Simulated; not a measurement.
Saddle point of CH$_{7}$BF$_{2}$Si, closed shell (CH₃BF₂ ([CH3][B]([F])[F]) + SiH₄ → BSiH₃F₂ ([F][B]([F])[SiH3]) + CH₄; bonds formed: B1–Si6, C2–H5; bonds broken: B1–C2, H5–Si6), PBE0-D4/def2-TZVP structure:

```
12
angstrom
B -0.5038 -0.2728 -0.5407
C 0.8238 0.6681 -1.2676
F -0.3871 -1.5479 -1.0012
F -1.6582 0.3996 -0.7991
H 0.4581 0.2922 0.0658
Si -0.4030 -0.4351 1.6674
H 0.3975 0.5008 -2.2603
H 1.8198 0.2280 -1.2247
H 0.8441 1.7381 -1.0618
H 0.7825 -1.1658 2.1890
H -1.6264 -1.2585 1.8372
H -0.5471 0.8532 2.3959
```

Energies are electronic, without zero-point energy. Barriers and step energies count from the start structure reached by relaxing down the imaginary mode; all methods use the PBE0-D4 structures, on which another method's saddle can fall below an end. Basis: def2-TZVPP, with def2-QZVPP for the basis limit; cores frozen in the correlated methods. B3LYP uses VWN-RPA correlation. Extrapolation: Hartree–Fock as exp(−7.88 √X), correlation as X^−2.97.

| method | barrier (kJ/mol) | step energy (kJ/mol) |
| --- | --- | --- |
| SPW92 | ? | 31.3 |
| PBE-D4 | 187.7 | 23.8 |
| BLYP-D4 | 219.4 | 26.7 |
| r2SCAN-D4 | 207.5 | 31.9 |
| B97M-V | 223.6 | 35.0 |
| PBE0-D4 | 209.1 | 29.5 |
| B3LYP-D4 | 234.0 | 31.1 |
| r2SCAN0-D4 | 222.8 | 35.3 |
| BHLYP-D4 | 260.9 | 36.7 |
| CAM-B3LYP-D4 | 243.1 | 34.9 |
| wB97X-V | 238.1 | 32.3 |
| wB97M-V | 237.6 | 36.7 |
| B2PLYP | 243.5 | 33.7 |
| PBE-QIDH | ? | 34.9 |
| RPA on PBE | 242.5 | 32.2 |
| HF | ? | 42.6 |
| MP2 | 237.8 | 37.2 |
| CCSD | 257.2 | 35.4 |
| CCSD(T) | 243.2 | 33.7 |

Question: Fill in the withheld barriers. (An estimate is asked for; the value comes from the calculation.)

Answer: Computed: SPW92 154.5; HF 333.9; PBE-QIDH 230.2 kJ/mol. Each is the energy of the saddle less that of the start structure, by the same method.

For comparison, the barrier by CCSD(T) at an estimated basis limit (MP2 extrapolated from triple and quadruple zeta, plus CCSD(T) − MP2 in triple zeta) is 240.2 kJ/mol.

T1 diagnostic: at most 0.013. The start structure is not quite a true minimum (one mode of 27i cm⁻¹). The end structure is not quite a true minimum (one mode of 68i cm⁻¹).

Labels in which every atom is bracketed show which atoms are joined, not bond orders.

For scale, one of the runs: CCSD(T)/def2-TZVPP, 264 basis functions, launched by `dft run in.yaml --threads 8 --pin off --events-out ev --progress --plain --max-ram 19148MiB`. Hardware: 8 CPU threads of an AMD EPYC 7R43, shared host. Wall time 99 s; peak host memory 6.7 GiB.
